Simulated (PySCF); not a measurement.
**Property card for `C=C([SiH2]/N=C/C)C1CC1`**

Species: C₇H₁₃NSi.
Z-matrix (Å and degrees, GFN2-xTB geometry), rows numbered from 1:
```
C 
C   1  1.3303
Si  2  1.8900  1  120.73
N   3  1.7174  2  104.77  1    14.64
C   4  1.2493  3  133.71  2  -121.75
C   5  1.4892  4  122.20  3   179.90
C   2  1.4752  1  119.43  3  -179.60
C   7  1.5044  2  122.00  1   150.38
C   8  1.4922  7   60.33  2   110.00
H   1  1.0810  2  122.27  3   179.60
H   1  1.0763  2  121.59  3    -1.05
H   3  1.4655  2  113.90  1   125.79
H   3  1.4748  2  110.02  1  -110.84
H   5  1.0998  4  123.11  3    -0.10
H   6  1.0892  5  109.59  4   120.00
H   6  1.0861  5  110.44  4    -0.95
H   6  1.0894  5  109.56  4  -122.13
H   7  1.0865  2  113.27  1     5.10
H   8  1.0779  7  118.25  9  -107.90
H   8  1.0802  7  117.77  9   108.82
H   9  1.0778  7  117.94  8   108.27
H   9  1.0799  7  117.87  8  -108.82
```

Among its groups: C=C double bond, Si–H bond, C–Si bond and cyclopropane ring.

**GFN2-xTB geometry**

- Point group of the GFN2-xTB geometry: C1
- Rotational constants A, B, C of the GFN2-xTB geometry: 3.614, 0.632, 0.574 GHz

**PBE0/pcSseg-1 ground state and GIAO shieldings, non-relativistic (PySCF)**

- Dipole moment: 1.29 D
- HOMO energy: -6.76 eV
- LUMO energy: -0.41 eV
- HOMO–LUMO gap: 6.35 eV
- Lowest Hirshfeld atomic charge: -0.23 e on N4
- Highest Hirshfeld atomic charge: +0.35 e on Si3
- 13C chemical shifts (computed TMS as zero) by class: 180.5 (C5), 155.0 (C2), 133.8 (C1), 33.7 (C6), 25.4 (C7), 8.4 (C8/C9) ppm
- 1H chemical shifts (computed TMS as zero) by class: 8.90 (H14), 6.32 (H10), 5.33 (H11), 5.05 (H12/H13), 2.25 (H15/H16/H17), 1.69 (H18), 0.75 (H20/H22), 0.63 (H19/H21) ppm
- Isotropic shieldings of nuclei other than C and H, by class: -108 (N4), 400 (Si3) ppm
- Mayer bond orders between heavy atoms: C1–C2 1.98, C2–Si3 0.84, Si3–N4 0.99, N4–C5 1.91, C5–C6 1.01, C2–C7 1.01, C7–C8 0.94, C8–C9 0.97, C9–C7 0.93

Monoisotopic mass from the formula: 139.0817 u.

In atomic units the dipole is 0.51 e·bohr (1 au = 2.5417 D). The rotational constants make it an asymmetric top with κ = (2B − A − C)/(A − C) = -0.96, nearer the prolate limit (−1). With B = h/(8π²I), that is 505.379 GHz u Å² over I, the principal moments of inertia are 139.8, 799.5 and 879.8 u Å² (most abundant isotopes).

One conformer (not necessarily the lowest) at the GFN2-xTB geometry, without solvent or vibrations. NMR classes are plain means over equivalent atoms (diastereotopic ones count apart unless rotation or inversion swaps them), as if these changed places fast; in this geometry the members of some classes differ.

The PBE0/pcSseg-1 NMR shielding run behind this (22 atoms in its input) needed 1.8 min on one thread of Intel Xeon at 2.5 GHz, with a peak memory of 1.1 GiB. The host was shared, so the time is rough.
